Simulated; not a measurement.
Reactions of C$_{3}$H$_{8}$Mg, SMILES `C[CH2][Mg][CH3]`.

Program: an electronic-structure code. Geometries: PBE0-D4/def2-TZVP. ΔE: electronic, gas phase. CBS: MP2 limit from def2 TZ/QZ plus the TZ coupled-cluster correction, frozen cores. Double bonds are as drawn, so ΔE can hold a change between cis and trans. DFT in def2-TZVPP. def2 core potentials past Kr. For Ga, In, Mg, Mo, Sb, Sn outer-core shells are correlated without core-valence functions, which leaves a few kJ/mol of doubt a bond. Scalar relativity is left out up to krypton. Each species was taken in one conformer, which may not be the lowest.

| reaction | CCSD(T)/CBS(def2) (kcal/mol) |
| --- | --- |
| `C[CH2][Mg][CH3]` + `C[NH][GaH][CH3]` → `CC[N](C)[GaH][CH3]` + `[CH3][MgH]` | 7.2 |
| `C[CH2][Mg][CH3]` + `CO[CH2][SbH2]` → `C[O][Mg][CH3]` + `CC[CH2][SbH2]` | ? |
| `C[CH2][Mg][CH3]` + `[CH3][Sn]([OH])([Cl])[Cl]` → `CC[O][Sn]([CH3])([Cl])[Cl]` + `[CH3][MgH]` | ? |
| `C[CH2][Mg][CH3]` + `OB1CC1Cl` → `C[CH2][Mg][Cl]` + `CC1CB1O` | -58.3 |
| `C[CH2][Mg][CH3]` + `CCBCN` → `C[CH2][Mg][NH2]` + `CCBCC` | -25.8 |
| `C[CH2][Mg][CH3]` + `[OH][In]([Cl])[Cl]` → `C[CH2][MgH]` + `C[O][In]([Cl])[Cl]` | 23.2 |
| `C[CH2][Mg][CH3]` + `[O]=[Mo](=[O])([OH])[F]` → `C[CH2][Mg][F]` + `[CH3][Mo](=[O])(=[O])[OH]` | -19.8 |
| `C[CH2][Mg][CH3]` + `BC(=C)O` → `[CH3][Mg][OH]` + `BC(=C)CC` | ? |
| `C[CH2][Mg][CH3]` + `NC([SiH3])S` → `CNC([SiH3])S` + `[CH3][Mg][CH3]` | 0.7 |
| `C[CH2][Mg][CH3]` + `N/C(O)=C\O` → `C[CH2][Mg][OH]` + `C/C=C(\N)O` | -44.4 |

(1) Fill in the missing values. (An estimate is asked.)

Largest T1 diagnostic: 0.025, for `[CH3][Mo](=[O])(=[O])[OH]`.

Answers

(1) The calculation gave: `C[CH2][Mg][CH3]` + `CO[CH2][SbH2]` → `C[O][Mg][CH3]` + `CC[CH2][SbH2]`: -49.6 kcal/mol; `C[CH2][Mg][CH3]` + `[CH3][Sn]([OH])([Cl])[Cl]` → `CC[O][Sn]([CH3])([Cl])[Cl]` + `[CH3][MgH]`: +12.1 kcal/mol; `C[CH2][Mg][CH3]` + `BC(=C)O` → `[CH3][Mg][OH]` + `BC(=C)CC`: -44.8 kcal/mol.

Wall times of runs on species here (5 to 18 atoms): PBE0-D4/def2-TZVPP single point (30 runs), 0.55 to 15 s each on 2 to 4 threads, plus one NVIDIA H100 GPU for 2 of the runs; CCSD(T)/def2-TZVPP single point (30 runs), 1.7 s to 20 min each on 2 to 4 threads, plus one NVIDIA H100 GPU for 3 of the runs. They ran on various AMD EPYC, Arm Neoverse and Intel Xeon processors (where recorded). Some hosts and some GPUs were shared with other jobs. The program was a development build.
